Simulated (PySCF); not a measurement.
C6H7P3.
SMILES: `C=CC1=PC=PC(C)=P1`

Computed with TDDFT CAM-B3LYP/def2-SVPD, vertical, gas phase, core orbitals frozen in the response (PySCF). Isolated species at its GFN2-xTB geometry (one conformer only). GFN2-xTB frequencies show an imaginary mode (24i cm⁻¹), so this geometry is no minimum at that level. Torsions of this conformer, `[CH2:1]=[CH:2][c:3]1[p:4][cH:5][p:6][c:7]([CH3:8])[p:9]1`: C1–C2–C3–P4 -2°.

Computed singlets with f of 0.002 or more:

```tsv
state	E (eV)	f
S1	3.40	0.0083
S2	3.61	0.167
S3	3.66	0.0027
S4	3.76	0.018
S5	4.00	0.0054
S7	4.43	0.254
S8	4.67	0.299
```

Q: Turn these into Einstein A coefficients, radiative lifetimes, transition dipoles and integrated cross-sections.

A: Relations used (vacuum, state to state): A = 0.6670 f ν̃² s⁻¹ (ν̃ in cm⁻¹); τ = 1/A; f = (2/3) ΔE |μ|² in atomic units; ∫σ dE = 109.76 f Mb·eV.

| state | A (s⁻¹) | τ | \|μ\| (D) | ∫σ dE (Mb·eV) |
| --- | --- | --- | --- | --- |
| S1 | 4.1×10⁶ | 240 ns | 0.80 | 0.91 |
| S2 | 9.5×10⁷ | 11 ns | 3.50 | 18 |
| S3 | 1.6×10⁶ | 640 ns | 0.44 | 0.3 |
| S4 | 1.1×10⁷ | 91 ns | 1.12 | 2 |
| S5 | 3.7×10⁶ | 270 ns | 0.60 | 0.59 |
| S7 | 2.2×10⁸ | 4.6 ns | 3.89 | 28 |
| S8 | 2.8×10⁸ | 3.5 ns | 4.11 | 33 |

Leading configurations: S1 H→L+1 (59%); S2 H→L (84%); S3 H-2→L (91%); S4 H-3→L (83%); S5 H-2→L+1 (90%); S7 H-1→L (54%); S8 H-1→L+1 (84%) (H = HOMO, L = LUMO).

Only emission to the ground state at the vertical energy is counted.

Q: Which computed singlets stay under f = 0.002?

A: S6 (4.06 eV, f 0.0001).

Q: What is the integrated cross-section of all computed states together?

A: Σf = 0.755 over S1 to S8, so 109.76 × Σf ≈ 82.8 Mb·eV.

Q: By what factor does the largest A in the list exceed the smallest?

A: S8 has 180 times the rate of S3.

Time and hardware: the TDDFT CAM-B3LYP/def2-SVPD run behind this (16 atoms in its input) took 3.2 min (wall time) on one thread (processor not recorded).
